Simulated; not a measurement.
Species: Ra LVII. Configuration: [Ar] 3d10 4s2 4p2 (the NIST ground configuration). All-electron calculation, non-relativistic Kohn-Sham, LB94 model potential, spin-polarised, spherical densities, point nucleus; open shells are filled with parallel spins first (spin-orbit coupling, left out, can overturn this in heavy ions); relativity is left out, which matters for an element this heavy. Program: a radial shooting solver on a logarithmic mesh with Libxc functionals.

Normalised radial functions P(r) = r R(r), r in bohr:

r,4p up
0.001308,0.0069
0.001475,0.0087
0.001663,0.0110
0.001875,0.0138
0.002114,0.0174
0.002384,0.0218
0.002688,0.0274
0.00303,0.0343
0.003417,0.0428
0.003852,0.0534
0.004343,0.0664
0.004897,0.0824
0.005477,0.1004
0.006176,0.1237
0.006963,0.1517
0.007851,0.1852
0.008852,0.2250
0.009981,0.2715
0.01125,0.3255
0.01269,0.3870
0.01431,0.4560
0.01613,0.5316
0.01819,0.6120
0.0205,0.6946
0.02312,0.7749
0.02586,0.8427
0.02916,0.9004
0.03287,0.9335
0.03706,0.9313
0.04179,0.8823
0.04712,0.7761
0.05312,0.6049
0.0599,0.3664
0.06753,0.0667
0.07614,-0.2772
0.08585,-0.6348
0.0968,-0.9634
0.1091,-1.2108
0.1221,-1.3205
0.1376,-1.2639
0.1552,-1.0016
0.175,-0.5398
0.1973,0.0741
0.2224,0.7526
0.2508,1.3821
0.2828,1.8494
0.3188,2.0738
0.3595,2.0306
0.4053,1.7594
0.457,1.3513
0.5111,0.9437
0.5763,0.5649
0.6498,0.2927
0.7326,0.1295
0.826,0.0481
0.9314,0.0147
1.05,0.0036

4p up: eigenvalue -3383.8 eV, 2 radial nodes at r = 0.0692, 0.195 bohr, <r> = 0.333 bohr, 90 % of the charge inside 0.472 bohr.

The calculation behind this took 0.2 s on one thread (processor not recorded).
